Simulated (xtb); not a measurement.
xtb input (GFN1-xTB):

```bash
xtb mol.xyz --gfn 1 --sp --chrg 1 --uhf 0
```
mol.xyz:
```
4

F     -0.04514898     1.56520838     0.01877883
C     -0.00856108     0.29679236     0.00356081
Cl     1.45882399    -0.42502430    -0.00382508
Cl    -1.43190004    -0.50836567    -0.00737341
```

Output:

```
           -------------------------------------------------
          |                Calculation Setup                |
           -------------------------------------------------

           -------------------------------------------------
          |                 G F N 1 - x T B                 |
           -------------------------------------------------

        Reference                      10.1021/acs.jctc.7b00118
      * Hamiltonian:
        H0-scaling (s, p, d)           1.850000    2.250000    2.000000
        zeta-weighting                 0.000000
      * Dispersion:
        s8                             2.400000
        a1                             0.630000
        a2                             5.000000
        s9                             0.000000
      * Repulsion:
        kExp                           1.500000
        rExp                           1.000000
      * Coulomb:
        alpha                          2.000000
        third order                    atomic
        anisotropic                    false
      * Halogen bond correction:
        rad-scale                      1.300000
        damping                        0.440000

          ...................................................
          :                      SETUP                      :
          :.................................................:
          :  # basis functions                  28          :
          :  # atomic orbitals                  26          :
          :  # shells                           10          :
          :  # electrons                        24          :
          :  # halogen bonds                     0          :
          :  max. iterations                   250          :
          :  Hamiltonian                  GFN1-xTB          :
          :  restarted?                      false          :
          :  GBSA solvation                  false          :
          :  PC potential                    false          :
          :  electronic temp.          300.0000000     K    :
          :  accuracy                    1.0000000          :
          :  -> integral cutoff          0.2500000E+02      :
          :  -> integral neglect         0.1000000E-07      :
          :  -> SCF convergence          0.1000000E-05 Eh   :
          :  -> wf. convergence          0.2000000E-04 e    :
          :  Broyden damping             0.4000000          :
          :  net charge                          1          :
          :  unpaired electrons                  0          :
          ...................................................

 iter      E             dE          RMSdq      gap      omega  full diag
   1    -15.2372666 -0.152373E+02  0.565E+00    3.02       0.0  T
   2    -15.2622147 -0.249481E-01  0.332E+00    3.05       1.0  T
   3    -15.2609043  0.131042E-02  0.885E-01    3.31       1.0  T
   4    -15.2623556 -0.145126E-02  0.514E-01    3.07       1.0  T
   5    -15.2629087 -0.553141E-03  0.119E-02    3.14       4.2  T
   6    -15.2629095 -0.756477E-06  0.392E-04    3.14     127.6  T
   7    -15.2629095 -0.453955E-09  0.549E-04    3.14      91.1  T
   8    -15.2629095 -0.101148E-08  0.127E-05    3.14    3939.5  T
   9    -15.2629095 -0.497380E-12  0.706E-06    3.14    7082.3  T

   *** convergence criteria satisfied after 9 iterations ***

         #    Occupation            Energy/Eh            Energy/eV
      -------------------------------------------------------------
         1        2.0000           -1.2239702             -33.3059
       ...           ...                  ...                  ...
         6        2.0000           -0.8797608             -23.9395
         7        2.0000           -0.8629389             -23.4818
         8        2.0000           -0.7808672             -21.2485
         9        2.0000           -0.7673194             -20.8798
        10        2.0000           -0.7274649             -19.7953
        11        2.0000           -0.7198547             -19.5882
        12        2.0000           -0.7097231             -19.3125 (HOMO)
        13                         -0.5941541             -16.1678 (LUMO)
        14                         -0.4778863             -13.0039
        15                         -0.4278988             -11.6437
        16                         -0.3610796              -9.8255
        17                         -0.3455347              -9.4025
       ...                                ...                  ...
        26                          0.1098045               2.9879
      -------------------------------------------------------------
                  HL-Gap            0.1155690 Eh            3.1448 eV
             Fermi-level           -0.6519386 Eh          -17.7402 eV

 SCC (total)                   0 d,  0 h,  0 min,  0.010 sec
 SCC setup                      ...        0 min,  0.000 sec (  1.959%)
 Dispersion                     ...        0 min,  0.000 sec (  0.614%)
 classical contributions        ...        0 min,  0.000 sec (  0.511%)
 integral evaluation            ...        0 min,  0.003 sec ( 26.211%)
 iterations                     ...        0 min,  0.003 sec ( 31.812%)
 molecular gradient             ...        0 min,  0.003 sec ( 35.125%)
 printout                       ...        0 min,  0.000 sec (  3.483%)

         :::::::::::::::::::::::::::::::::::::::::::::::::::::
         ::                     SUMMARY                     ::
         :::::::::::::::::::::::::::::::::::::::::::::::::::::
         :: total energy             -15.214365425053 Eh    ::
         :: gradient norm              0.029339637350 Eh/a0 ::
         :: HOMO-LUMO gap              3.144793674798 eV    ::
         ::.................................................::
         :: SCC energy               -15.262909465745 Eh    ::
         :: -> electrostatic           0.156739072436 Eh    ::
         :: repulsion energy           0.049728864965 Eh    ::
         :: dispersion energy         -0.001184824273 Eh    ::
         :: halogen bond corr.         0.000000000000 Eh    ::
         :: add. restraining           0.000000000000 Eh    ::
         :: total charge               1.000000000000 e     ::
         :::::::::::::::::::::::::::::::::::::::::::::::::::::

           -------------------------------------------------
          |                Property Printout                |
           -------------------------------------------------

    * Orbital Energies and Occupations

         #    Occupation            Energy/Eh            Energy/eV
      -------------------------------------------------------------
         1        2.0000           -1.2239702             -33.3059
         2        2.0000           -1.2203833             -33.2083
         3        2.0000           -1.1745419             -31.9609
         4        2.0000           -0.9359841             -25.4694
         5        2.0000           -0.8818647             -23.9968
         6        2.0000           -0.8797608             -23.9395
         7        2.0000           -0.8629389             -23.4818
         8        2.0000           -0.7808672             -21.2485
         9        2.0000           -0.7673194             -20.8798
        10        2.0000           -0.7274649             -19.7953
        11        2.0000           -0.7198547             -19.5882
        12        2.0000           -0.7097231             -19.3125 (HOMO)
        13                         -0.5941541             -16.1678 (LUMO)
        14                         -0.4778863             -13.0039
        15                         -0.4278988             -11.6437
        16                         -0.3610796              -9.8255
        17                         -0.3455347              -9.4025
Note: The following floating-point exceptions are signalling: IEEE_DENORMAL
normal termination of xtb
        18                         -0.3446178              -9.3775
        19                         -0.3441136              -9.3638
        20                         -0.3428746              -9.3301
        21                         -0.3405093              -9.2657
        22                         -0.3317430              -9.0272
        23                         -0.2617446              -7.1224
       ...                                ...                  ...
        26                          0.1098045               2.9879
      -------------------------------------------------------------
                  HL-Gap            0.1155690 Eh            3.1448 eV
             Fermi-level           -0.6519386 Eh          -17.7402 eV

  Mulliken/CM5 charges         n(s)   n(p)   n(d)
     1F    -0.10250 -0.12890   1.791  5.312  0.000
     2C     0.44094  0.46276   1.083  2.476  0.000
     3Cl    0.33078  0.33307   1.927  4.754 -0.011
     4Cl    0.33078  0.33307   1.927  4.754 -0.011

Wiberg/Mayer (AO) data.
largest (>0.10) Wiberg bond orders for each atom

 ---------------------------------------------------------------------------
     #   Z sym  total        # sym  WBO       # sym  WBO       # sym  WBO
 ---------------------------------------------------------------------------
     1   9 F    1.311 --     2 C    1.119
     2   6 C    3.861 --     3 Cl   1.371     4 Cl   1.371     1 F    1.119
     3  17 Cl   1.644 --     2 C    1.371     4 Cl   0.176
     4  17 Cl   1.644 --     2 C    1.371     3 Cl   0.176
 ---------------------------------------------------------------------------

Topologies differ in total number of bonds
Writing topology from bond orders to xtbtopo.mol

 dipole moment from electron density (au)
     X       Y       Z
   0.0154  -0.5334  -0.0064  total (Debye):    1.356

           -------------------------------------------------
          | TOTAL ENERGY              -15.214365425053 Eh   |
          | GRADIENT NORM               0.029339637350 Eh/α |
          | HOMO-LUMO GAP               3.144793674798 eV   |
           -------------------------------------------------

------------------------------------------------------------------------
------------------------------------------------------------------------
 total:
 SCF:
```
